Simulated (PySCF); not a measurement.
Intended: CrF2O2 (SMILES [O]=[Cr](=[O])([F])[F]), singlet, geometry from GFN2-xTB (such geometries of metal compounds can be far from the true shape), PySCF with B3LYP/def2-SVP.

The PySCF input:
```python
from pyscf import gto, scf, dft

mol = gto.M(
    atom='''
Cr    0.05209847   -0.00918190    0.01711959
O     1.23511899   -0.33445517   -0.92728600
O     0.50205912    0.02829272    1.49812372
F    -0.56708148    1.48699299   -0.39379254
F    -1.11600608   -1.19036352   -0.15927100
''',
    basis='def2-svp',
    verbose=4,
    unit='Bohr',
)

mf = dft.RKS(mol)
mf.xc = 'b3lyp'
mf.kernel()
```

What the program printed (banner, timings and long lists left out):

```
PySCF version 2.14.0

[INPUT] verbose = 4
[INPUT] num. atoms = 5
[INPUT] num. electrons = 58
[INPUT] charge = 0
[INPUT] spin (= nelec alpha-beta = 2S) = 0
[INPUT] symmetry False subgroup None
[INPUT] Mole.unit = Bohr
[INPUT] Symbol           X                Y                Z      unit          X                Y                Z       unit  Magmom
[INPUT]  1 Cr     0.027569323048  -0.004858852233   0.009059296888 AA    0.052098470000  -0.009181900000   0.017119590000 Bohr   0.0
[INPUT]  2 O      0.653596822283  -0.176986054038  -0.490698619205 AA    1.235118990000  -0.334455170000  -0.927286000000 Bohr   0.0
[INPUT]  3 O      0.265678244839   0.014971862659   0.792772931763 AA    0.502059120000   0.028292720000   1.498123720000 Bohr   0.0
[INPUT]  4 F     -0.300086595951   0.786882803106  -0.208386037998 AA   -0.567081480000   1.486992990000  -0.393792540000 Bohr   0.0
[INPUT]  5 F     -0.590564984784  -0.629913247495  -0.084282583560 AA   -1.116006080000  -1.190363520000  -0.159271000000 Bohr   0.0

nuclear repulsion = 671.179330228278
number of shells = 35
number of NR pGTOs = 169
number of NR cGTOs = 87
basis = def2-svp
ecp = {}

******** <class 'pyscf.dft.rks.RKS'> ********
method = RKS
initial guess = minao
damping factor = 0
level_shift factor = 0
DIIS = <class 'pyscf.scf.diis.CDIIS'>
diis_start_cycle = 1
diis_space = 8
diis_damp = 0
SCF conv_tol = 1e-09
SCF conv_tol_grad = None
SCF max_cycles = 50
direct_scf = True
direct_scf_tol = 1e-13
XC library pyscf.dft.libxc version 7.1.2
    S. Lehtola, C. Steigemann, M. J. T. Oliveira, and M. A. L. Marques,  SoftwareX 7, 1–5 (2018)
XC functionals = b3lyp
    P. J. Stephens, F. J. Devlin, C. F. Chabalowski, and M. J. Frisch,  J. Phys. Chem. 98, 11623 (1994)
radial grids:
    Treutler-Ahlrichs [JCP 102, 346 (1995); DOI:10.1063/1.469408] (M4) radial grids

becke partition: Becke, JCP 88, 2547 (1988); DOI:10.1063/1.454033
pruning grids: <function nwchem_prune>
grids dens level: 3
symmetrized grids: False
atomic radii adjust function: <function treutler_atomic_radii_adjust>
small_rho_cutoff = 0
Set gradient conv threshold to 3.16228e-05
Initial guess from minao.
tot grids = 77592
init E= -1406.97713828215
  HOMO = -0.205194187703186  LUMO = -0.193950759539422  gap/eV = 0.30595
cycle= 1 E= -1381.78954474049  delta_E= 25.2  |g|= 3.11  |ddm|= 6.86
  HOMO = 0.206984502922106  LUMO = 0.275588138279166  gap/eV = 1.86680
cycle= 2 E= -1372.87888524046  delta_E= 8.91  |g|= 8.34  |ddm|= 27.8
  HOMO = -0.0384027754298888  LUMO = 0.0678601717121916  gap/eV = 2.89156
cycle= 3 E= -1383.15152479483  delta_E= -10.3  |g|= 1.06  |ddm|= 25.4
  HOMO = -0.0933458428249212  LUMO = 0.00238985753418497  gap/eV = 2.60510
cycle= 4 E= -1383.27492798648  delta_E= -0.123  |g|= 0.558  |ddm|= 1.72
  HOMO = -0.104558226005163  LUMO = -0.0107126312297972  gap/eV = 2.55367
cycle= 5 E= -1383.30408382856  delta_E= -0.0292  |g|= 0.23  |ddm|= 0.764
  HOMO = -0.111827132451277  LUMO = -0.026700323615418  gap/eV = 2.31642
cycle= 6 E= -1383.31121849167  delta_E= -0.00713  |g|= 0.0545  |ddm|= 0.514
  HOMO = -0.114892161169049  LUMO = -0.0322763738153347  gap/eV = 2.24809
cycle= 7 E= -1383.31180450626  delta_E= -0.000586  |g|= 0.00785  |ddm|= 0.191
  HOMO = -0.114375838816374  LUMO = -0.0306374261401912  gap/eV = 2.27864
cycle= 8 E= -1383.31181541224  delta_E= -1.09e-05  |g|= 0.00131  |ddm|= 0.0152
  HOMO = -0.114193973361123  LUMO = -0.0302773955385049  gap/eV = 2.28349
cycle= 9 E= -1383.31181598414  delta_E= -5.72e-07  |g|= 0.000198  |ddm|= 0.00483
  HOMO = -0.114173673825644  LUMO = -0.0302319140544283  gap/eV = 2.28417
cycle= 10 E= -1383.31181604719  delta_E= -6.31e-08  |g|= 0.000117  |ddm|= 0.00191
  HOMO = -0.114169223635451  LUMO = -0.0302320876206519  gap/eV = 2.28405
cycle= 11 E= -1383.311816059  delta_E= -1.18e-08  |g|= 5.15e-05  |ddm|= 0.000731
  HOMO = -0.114167195429217  LUMO = -0.0302279871737854  gap/eV = 2.28410
cycle= 12 E= -1383.31181606125  delta_E= -2.25e-09  |g|= 1.35e-05  |ddm|= 0.000393
  HOMO = -0.114166910039212  LUMO = -0.0302270515823979  gap/eV = 2.28412
cycle= 13 E= -1383.31181606138  delta_E= -1.22e-10  |g|= 1.22e-05  |ddm|= 0.00011
  HOMO = -0.114166686571946  LUMO = -0.0302266799336639  gap/eV = 2.28412
Extra cycle  E= -1383.31181606132  delta_E= 5.5e-11  |g|= 2.21e-05  |ddm|= 4.86e-05
converged SCF energy = -1383.31181606132
```

Problem. Diagnose this run.

Solution. unit='Bohr' was typed over coordinates in ångström. The run ends without an error, but with the wrong result: -1383.31182 Eh against -1394.26895 Eh for the correct input (10.96 Eh). Signs: nuclear repulsion 671.18 Eh in place of 355.17 Eh. Mend: drop the unit.
```diff
     basis='def2-svp',
-    unit='Bohr',
 )
```
